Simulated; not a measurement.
System: C₆H₁₁, net charge 0, doublet state. It need not be the lowest isomer of its formula. 
Structure (B3LYP-D3(BJ)/def2-TZVP minimum search):
SMILES: CC(C)/[C]=C\C
```xyz
17

C      2.4890    -0.4565    -0.4312
C      1.5606    -0.3038     0.7532
C      0.2769    -0.0635     0.6894
C     -0.8066     0.1552    -0.2829
C     -1.4187     1.5555    -0.1354
C     -1.8829    -0.9347    -0.1782
H      1.9595    -0.3416    -1.3766
H      3.2874     0.2893    -0.3933
H      2.9649    -1.4406    -0.4231
H      2.0292    -0.4080     1.7311
H     -0.3606     0.0894    -1.2892
H     -2.1888     1.7160    -0.8925
H     -1.8777     1.6690     0.8485
H     -0.6588     2.3296    -0.2451
H     -2.6544    -0.7819    -0.9355
H     -1.4521    -1.9265    -0.3182
H     -2.3580    -0.9079     0.8042
```
Charge 0, spin multiplicity 2.

Total electronic energies in hartree. Correlated levels leave the core frozen unless marked. Open shells are spin-unrestricted. Spin-orbit coupling is left out. Non-relativistic unless marked X2C. CBS(X,Y): correlation extrapolated as X^-3; Hartree-Fock from the larger set. [CCSD(T)-MP2]/basis is that difference in the basis named.

The UHF reference is spin-contaminated (<S^2> 0.15 over the pure value in the largest basis). 

```tsv
level	program	energy (Eh)
HF/cc-pVDZ	unnamed code	-233.55776
HF/cc-pVQZ	unnamed code	-233.63590
PBE0/STO-3G	unnamed code	___
PBE0/6-31G*	unnamed code	___
PBE0-D4/def2-TZVP	unnamed code + dftd4	-234.96800
BHLYP/def2-TZVPD	unnamed code	-235.10153
CAM-B3LYP-D4/def2-TZVPD	unnamed code + dftd4	___
LC-wPBE-D3(BJ)/def2-TZVPD	unnamed code + dftd3	-235.11166
B2GP-PLYP-D3(BJ)/def2-TZVPD	unnamed code + dftd3	-234.97360
SCS-MP2/STO-3G	unnamed code	-231.07466
SCS-MP2/6-31G	unnamed code	-233.96339
CCSD(T)/6-31G	unnamed code	-234.05435
CCSD(T)/cc-pVDZ	unnamed code	-234.47822
X2C-CCSD(T)/cc-pVTZ-DK	unnamed code	-234.81094
RI-MP2/CBS(cc-pVTZ,cc-pVQZ)+[CCSD(T)-MP2]/cc-pVTZ	unnamed code	-234.8436
```

Task: Fill in the missing entries.

Result: 
- PBE0/STO-3G, energy (Eh): -232.07194
- PBE0/6-31G*, energy (Eh): -234.87416
- CAM-B3LYP-D4/def2-TZVPD, energy (Eh): -235.12115
